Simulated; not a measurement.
Question: All-electron atom: Fl I in [Rn] 5f14 6d10 7s2 7p1 7d1 (a chosen configuration; the ground configuration is not known). Calculated with a radial shooting solver on a logarithmic mesh with Libxc functionals: scalar-relativistic Kohn-Sham, r2SCAN, spin-polarised, spherical densities, finite nucleus; open shells are filled with parallel spins first (spin-orbit coupling, left out, can overturn this in heavy ions); meta-GGA in the generalised Kohn-Sham scheme; Fermi nuclear charge, rms radius 6.1 fm (estimated from 0.836 A^(1/3) + 0.57 fm). Some entries of the table are withheld. Estimate them.

| orbital | occ. | eigenvalue (hartree) | <1/r> (bohr^-1) | r(max) (bohr) |
|---|---|---|---|---|
| 1s up | 1 | -7424.491 | 196.4 | 0.005005 |
| 1s down | 1 | -7424.491 | 196.4 | 0.005005 |
| 2s down | 1 | -1527.115 | 46.36 | 0.03306 |
| 2s up | 1 | -1527.115 | 46.36 | 0.03306 |
| 2p up | 3 | -1131.750 | 32.17 | 0.03107 |
| 2p down | 3 | -1131.750 | 32.17 | 0.03107 |
| 3s up | 1 | -412.0497 | 16.42 | 0.09611 |
| 3s down | 1 | -412.0496 | 16.42 | 0.09611 |
| 3p up | 3 | -306.6607 | 12.61 | 0.1053 |
| 3p down | 3 | -306.6605 | 12.61 | 0.1053 |
| 3d up | 5 | -244.9466 | 11.29 | 0.08761 |
| 3d down | 5 | -244.9465 | 11.29 | 0.08761 |
| 4s up | 1 | -119.3023 | 7.154 | 0.2134 |
| 4s down | 1 | -119.3021 | 7.154 | 0.2134 |
| 4p up | 3 | -85.18462 | 5.751 | 0.2403 |
| 4p down | 3 | -85.18442 | 5.751 | 0.2403 |
| 4d up | 5 | -61.62926 | 5.127 | 0.2434 |
| 4d down | 5 | -61.62905 | 5.127 | 0.2434 |
| 4f up | 7 | -40.12631 | 4.754 | 0.2051 |
| 4f down | 7 | -40.12610 | 4.754 | 0.2051 |
| 5s up | 1 | -31.70220 | 3.376 | 0.4253 |
| 5s down | 1 | -31.70157 | 3.376 | 0.4253 |
| 5p up | 3 | -20.38337 | 2.743 | 0.4891 |
| 5p down | 3 | -20.38292 | 2.743 | 0.4891 |
| 5d up | 5 | -11.72721 | 2.350 | 0.5368 |
| 5d down | 5 | -11.72668 | 2.350 | 0.5368 |
| 6s up | 1 | -6.19291 | 1.558 | 0.8368 |
| 6s down | 1 | -6.19128 | 1.558 | 0.8368 |
| 5f up | 7 | -3.81855 | 1.926 | 0.5875 |
| 5f down | 7 | -3.81776 | 1.926 | 0.5874 |
| 6p up | 3 | -3.06021 | 1.191 | 1.017 |
| 6p down | 3 | -3.05994 | 1.191 | 1.017 |
| 6d up | 5 | -0.79797 | 0.8406 | 1.293 |
| 6d down | 5 | -0.79316 | 0.8461 | 1.292 |
| 7s up | 1 | -0.73173 | 0.5994 | (1) |
| 7s down | 1 | -0.71046 | 0.6109 | (2) |
| 7p up | 1 | -0.23166 | 0.3836 | 2.704 |
| 7p down | 0 | -0.18042 | 0.3962 | 2.638 |
| 7d up | 1 | -0.02584 | 0.1303 | 7.805 |

Answer: 
(1) 7s up r(max) (bohr): 1.885
(2) 7s down r(max) (bohr): 1.869

Run time: the calculation behind this needed 0.35 s of wall time on one thread (processor not recorded).
